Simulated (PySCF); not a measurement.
A species of formula C8H11 (doublet) has this rotational fingerprint, computed with PBE0-D3(BJ)/def2-SVP geometry optimisation, gas phase (PySCF):

* Rotational constants: A = 4454, B = 1432, C = 1105 MHz
* Dipole components: |μa| = 0.16 D, |μb| = 0.15 D, |μc| = 0.06 D
* Inertial defect: -9.30 u·Å²
* κ: -0.81

Question: Which structure is it? (One computed conformer of each.)
A. `CC1=C[C@@H]2C[CH][C@H]1C2` [radical]
B. `[CH3:1][CH2:2][C:3]1=[CH:4][CH:5][CH:6]=[CH:7][CH2:8]1` (doublet state) with C1–C2–C3–C4 114°
C. `[CH3:1][CH:2][C:3]1=[CH:4][CH2:5][CH:6]=[CH:7][CH2:8]1` (doublet state) with C1–C2–C3–C4 179°

Answer: C. It is C[CH]C1=CCC=CC1, an asymmetric top. The candidates at the same level (rigid rotor, commonest isotopes):

```
                   SMILES  A (MHz)  B (MHz)  C (MHz)  μa (D)  μb (D)  μc (D)  Δ (u·Å²)  point group           rotor
          C[CH]C1=CCC=CC1     4454     1432     1105    0.16    0.15    0.06     -9.30      near Cs  asymmetric top
          CCC1=C[CH]C=CC1     4346     1429     1161    0.66    0.41    0.07    -34.55           C1  asymmetric top
CC1=C[C@@H]2C[CH][C@H]1C2     3692     1998     1868    0.33    0.10    0.22   -119.26           C1  asymmetric top
```

`CC1=C[C@@H]2C[CH][C@H]1C2` has C 69 % too high; `CCC1=C[CH]C=CC1` has C 5 % too high. No structure here is proved a minimum.

Timing: 3 timed runs behind this (PBE0-D3(BJ)/def2-SVP geometry optimisation; inputs of 19 atoms) took 79 s to 3 min of wall time each, on one thread (processor not recorded).
